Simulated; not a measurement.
**Molecular dynamics of AlF3H3Sb**

Input:

```yaml
crystal:
  periodic: [false, false, false]
  atoms:
    - { symbol: F, position_ang: [1.491785, 0.262278, -1.756191] }
    - { symbol: Al, position_ang: [-0.071881, -0.207869, -1.412173] }
    - { symbol: F, position_ang: [-0.300771, -1.750474, -0.772173] }
    - { symbol: F, position_ang: [-1.339687, 0.499235, -2.236335] }
    - { symbol: Sb, position_ang: [-0.496979, -0.206771, 1.776456] }
    - { symbol: H, position_ang: [-0.40112, 0.705715, 0.2325] }
    - { symbol: H, position_ang: [1.180656, -0.607307, 1.641155] }
    - { symbol: H, position_ang: [-0.061904, 1.305194, 2.526761] }
basis:
  gaussian: { orbitals: def2-SVP }
hamiltonian:
  xc: pbe
md:
  timestep: 0.5
  n_steps: 500
  ensemble: nve
  temperature: 100.0
  initial_velocities: maxwell_boltzmann
  seed: 942735
scf:
  lower_state_search: "off"
```

Launched with:

```bash
$ dft run input.yaml --threads 2 --pin off --max-ram 3072MiB --backend cpu --events-out ev --progress --plain --runs-dir out
```

It starts from a relaxed structure.

Output, in part (step lines, the closing report, with atoms numbered from 0):

```
md step     0: t =     0.00 fs  T =   100.0 K  F+E_penalty+E_count = -21318.97949043 eV  E_kin = 0.077556 eV  conserved = -21318.90193444 eV  (16 SCF iters)
md step     1: t =     0.50 fs  T =    99.1 K  F+E_penalty+E_count = -21318.97879112 eV  E_kin = 0.076859 eV  conserved = -21318.90193191 eV  (21 SCF iters)
md step     2: t =     1.00 fs  T =    96.3 K  F+E_penalty+E_count = -21318.97660090 eV  E_kin = 0.074681 eV  conserved = -21318.90191944 eV  (21 SCF iters)
md step     3: t =     1.50 fs  T =    91.8 K  F+E_penalty+E_count = -21318.97312537 eV  E_kin = 0.071227 eV  conserved = -21318.90189792 eV  (21 SCF iters)
md step     4: t =     2.00 fs  T =    86.2 K  F+E_penalty+E_count = -21318.96871423 eV  E_kin = 0.066845 eV  conserved = -21318.90186938 eV  (21 SCF iters)
md step     5: t =     2.50 fs  T =    79.9 K  F+E_penalty+E_count = -21318.96382687 eV  E_kin = 0.061990 eV  conserved = -21318.90183700 eV  (21 SCF iters)
md step     6: t =     3.00 fs  T =    73.7 K  F+E_penalty+E_count = -21318.95898137 eV  E_kin = 0.057177 eV  conserved = -21318.90180469 eV  (21 SCF iters)
md step     7: t =     3.50 fs  T =    68.2 K  F+E_penalty+E_count = -21318.95469265 eV  E_kin = 0.052916 eV  conserved = -21318.90177659 eV  (21 SCF iters)
[... lines left out ...]
md step   497: t =   248.50 fs  T =    41.4 K  F+E_penalty+E_count = -21318.93395193 eV  E_kin = 0.032135 eV  conserved = -21318.90181649 eV  (21 SCF iters)
md step   498: t =   249.00 fs  T =    45.4 K  F+E_penalty+E_count = -21318.93701470 eV  E_kin = 0.035181 eV  conserved = -21318.90183377 eV  (21 SCF iters)
md step   499: t =   249.50 fs  T =    49.3 K  F+E_penalty+E_count = -21318.94010827 eV  E_kin = 0.038256 eV  conserved = -21318.90185205 eV  (21 SCF iters)
md step   500: t =   250.00 fs  T =    53.0 K  F+E_penalty+E_count = -21318.94294375 eV  E_kin = 0.041074 eV  conserved = -21318.90186960 eV  (21 SCF iters)
Total energy: -21318.94298772 eV, -783.4567043000 hartree
Atom 0 at     1.427112     0.375387    -1.519066 Å, force    -0.023259    -0.210234     0.079045 eV/Å
Atom 1 at    -0.120372    -0.250722    -1.406871 Å, force     0.055828     0.187308    -0.115843 eV/Å
Atom 2 at    -0.438456    -1.822847    -0.911442 Å, force     0.178496    -0.050266     0.113818 eV/Å
Atom 3 at    -1.265743     0.452266    -2.390546 Å, force    -0.176418     0.098126    -0.066651 eV/Å
Atom 4 at    -0.463061    -0.196968     1.788336 Å, force    -0.322791     0.263784    -0.120726 eV/Å
Atom 5 at    -0.796478     0.586670     0.179884 Å, force     0.092357    -0.129747     0.272615 eV/Å
Atom 6 at     1.164130    -0.505056     1.345565 Å, force     0.202619     0.014180    -0.077920 eV/Å
Atom 7 at    -0.028863     1.402390     2.360144 Å, force    -0.006831    -0.173151    -0.084338 eV/Å
Dipole moment:    -0.063325    -0.000493     0.912791 e Å
```

The steps, from the saved trajectory:

| time (fs) | T (K) | potential energy less start (eV) | conserved less start (meV/atom) |
| --- | --- | --- | --- |
| 0.0 | 100 | 0.000 | 0.00 |
| 8.0 | 81 | 0.015 | 0.00 |
| 16.0 | 63 | 0.029 | 0.01 |
| 24.0 | 39 | 0.048 | 0.02 |
| 32.0 | 36 | 0.049 | 0.02 |
| 40.0 | 46 | 0.042 | 0.01 |
| 48.0 | 50 | 0.039 | 0.01 |
| 56.0 | 48 | 0.040 | 0.01 |
| 64.0 | 43 | 0.045 | 0.02 |
| 72.0 | 49 | 0.040 | 0.02 |
| 80.0 | 52 | 0.038 | 0.01 |
| 88.0 | 64 | 0.028 | 0.01 |
| 96.0 | 59 | 0.032 | 0.00 |
| 104.0 | 58 | 0.033 | 0.01 |
| 112.0 | 44 | 0.044 | 0.02 |
| 120.0 | 40 | 0.046 | 0.02 |
| 128.0 | 53 | 0.037 | 0.02 |
| 136.0 | 59 | 0.032 | 0.01 |
| 144.0 | 66 | 0.026 | 0.01 |
| 152.0 | 45 | 0.043 | 0.01 |
| 160.0 | 33 | 0.052 | 0.02 |
| 168.0 | 20 | 0.062 | 0.02 |
| 176.0 | 34 | 0.051 | 0.01 |
| 184.0 | 44 | 0.044 | 0.01 |
| 192.0 | 45 | 0.043 | 0.01 |
| 200.0 | 46 | 0.042 | 0.01 |
| 208.0 | 37 | 0.049 | 0.02 |
| 216.0 | 49 | 0.039 | 0.01 |
| 224.0 | 52 | 0.038 | 0.01 |
| 232.0 | 59 | 0.032 | 0.00 |
| 240.0 | 46 | 0.042 | 0.01 |
| 248.0 | 38 | 0.048 | 0.02 |

All steps were run. The conserved energy stayed within 0.023 meV per atom of its start (net change 0.008 meV per atom), so the integration is sound. The temperature averaged 0.45 of the 100 K drawn at the start: a run that starts near a minimum puts about half its kinetic energy into the potential. A run of 0.25 ps of so small a system gives no equilibrium averages.

The same pairs are bonded in the first frame and the last. Pairs count as bonded within 1.25 times the sum of covalent radii (0.12 Å more for H–H).

Last frame:

```xyz
8
Properties=species:S:1:pos:R:3
F 1.427 0.375 -1.519
Al -0.120 -0.251 -1.407
F -0.439 -1.823 -0.911
F -1.266 0.452 -2.390
Sb -0.463 -0.197 1.788
H -0.796 0.587 0.180
H 1.164 -0.505 1.346
H -0.029 1.402 2.360
```

Run time: 16 min on 2 threads of Arm Neoverse N1 (shared host), peak memory 0.13 GiB.
